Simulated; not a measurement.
The numbers below are computed, except where a source is named.
All-electron atom: Pb IV in [Xe] 4f14 5d8 6s1 7s2 (not the ground configuration). Level of theory: scalar-relativistic Kohn-Sham, PBE, spin-polarised, spherical densities, point nucleus; open shells are filled with parallel spins first (spin-orbit coupling, left out, can overturn this in heavy ions) (a radial shooting solver on a logarithmic mesh with Libxc functionals).

Local quantities along the radius. ELF = 1/(1 + alpha^2) is the electron localisation function; alpha = (tau - tau_W)/tau_unif compares the Pauli kinetic energy density with that of the uniform gas (summed over spins); -r V(r) is the screened charge that the Kohn-Sham potential of spin up presents (atomic units); 4 pi r^2 rho is in e/bohr; r v_xc is r times the local exchange-correlation potential of spin up (hartree bohr). tau is taken from the large components.

r (bohr)     ELF      alpha  -r V(r)  4 pi r^2 rho    r v_xc
0.0006142  1.000    0.02005    81.74         6.092   -0.1269
0.0008391  1.000    0.02127    81.61         9.670   -0.1389
0.001146   0.999    0.02320    81.44         15.14   -0.1570
0.001579   0.999    0.02635    81.19         23.51   -0.1837
0.002157   0.999    0.03130    80.87         35.19   -0.2184
0.002946   0.998    0.03954    80.44         50.84   -0.2618
0.004025   0.997    0.05410    79.86         70.02   -0.3131
0.005543   0.993    0.08299    79.06         90.94   -0.3713
0.007573   0.980     0.1434    78.03         107.7   -0.4281
0.01035    0.924     0.2865    76.69         114.7   -0.4771
0.01413    0.713     0.6349    74.96         109.9   -0.5115
0.01946    0.390      1.250    72.69         101.8   -0.5346
0.02659    0.367      1.312    69.90         109.2   -0.5940
0.03633    0.620     0.7826    66.51         137.1   -0.7470
0.04963    0.741     0.5907    62.36         155.6   -0.8737
0.06834    0.527     0.9470    57.28         136.1   -0.9018
0.09337    0.358      1.339    51.55         122.3   -0.9322
0.1276     0.645     0.7422    45.26         143.8    -1.164
0.1743     0.644     0.7431    38.44         125.0    -1.223
0.24       0.285      1.582    31.17         82.72    -1.104
0.3278     0.626     0.7722    24.36         95.92    -1.405
0.4479     0.671     0.6999    18.18         78.58    -1.459
0.6119     0.341      1.390    13.27         37.62    -1.216
0.8359     0.523     0.9542    9.726         25.10    -1.265
1.151      0.633     0.7607    7.153         16.02    -1.261
1.573      0.447      1.112    5.624         6.421    -1.069
2.149      0.140      2.478    4.672         1.547   -0.7482
2.935      0.022      6.692    4.292        0.5871   -0.7862
4.042      0.974     0.1628    3.996        0.7932   -0.8393
5.522      1.000    0.01244    3.575        0.2430   -0.5561
7.544      1.000   0.002396    3.340       0.01393   -0.3394
10.31      1.000  0.0008810    3.077     0.0001029  -0.07699

On this mesh the ELF has minima near r = 0.023, 0.093, 0.24, 0.61, 2.5 bohr, which separate the shells, and maxima near 0.050 (0.74), 0.15 (0.71), 0.38 (0.72), 0.98 (0.65).

Time and hardware: the calculation behind this took 0.48 s on one thread of Arm Neoverse N1. The host was shared with other jobs.
